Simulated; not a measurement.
No29+, configuration [Xe] 4f14 5d5.

Calculated with a radial shooting solver on a logarithmic mesh with Libxc functionals: non-relativistic Kohn-Sham, PBE, spin-polarised, spherical densities, point nucleus; open shells are filled with parallel spins first (spin-orbit coupling, left out, can overturn this in heavy ions); relativity is left out, which matters for an element this heavy.

Energy parts (eV):
| part | energy |
|---|---|
| total | -882974.56 |
| kinetic | 882850.15 |
| electron-nucleus | -2033878.19 |
| Hartree | 281171.77 |
| exchange-correlation | -13118.29 |

Orbitals (lengths in bohr, moments of r in powers of bohr):
orbital	occ.	eigenvalue (eV)	<r^2>
1s up	1	-125288.9	0.0002931
1s down	1	-125288.9	0.0002931
2s up	1	-22865.57	0.004465
2s down	1	-22863.40	0.004465
2p up	3	-22224.44	0.003269
2p down	3	-22222.74	0.003269
3s up	1	-6556.095	0.02643
3s down	1	-6555.105	0.02642
3p up	3	-6236.192	0.02398
3p down	3	-6235.255	0.02397
3d up	5	-5639.443	0.01795
3d down	5	-5638.010	0.01795
4s up	1	-2312.748	0.1132
4s down	1	-2311.364	0.1131
4p up	3	-2159.391	0.1122
4p down	3	-2157.867	0.1120
4d up	5	-1872.588	0.1079
4d down	5	-1870.707	0.1077
4f up	7	-1472.548	0.09405
4f down	7	-1470.669	0.09381
5s up	1	-1065.176	0.4001
5s down	1	-1056.313	0.3999
5p up	3	-997.2486	0.4156
5p down	3	-988.3867	0.4157
5d up	5	-873.6209	0.4481
5d down	0	-864.8457	0.4490

The highest occupied level is 5d up at -873.62 eV. The density falls to 0.001 e/bohr^3 at r = 1.48 bohr. The spin density at the nucleus is -7.238 e/bohr^3 (1s -0.530, 2s -1.857, 3s -2.349, 4s 0.217, 5s -2.718). The electron density at the nucleus is 7.688e+05 e/bohr^3.

Timing: the calculation behind this took 0.2 s on one thread (processor not recorded).
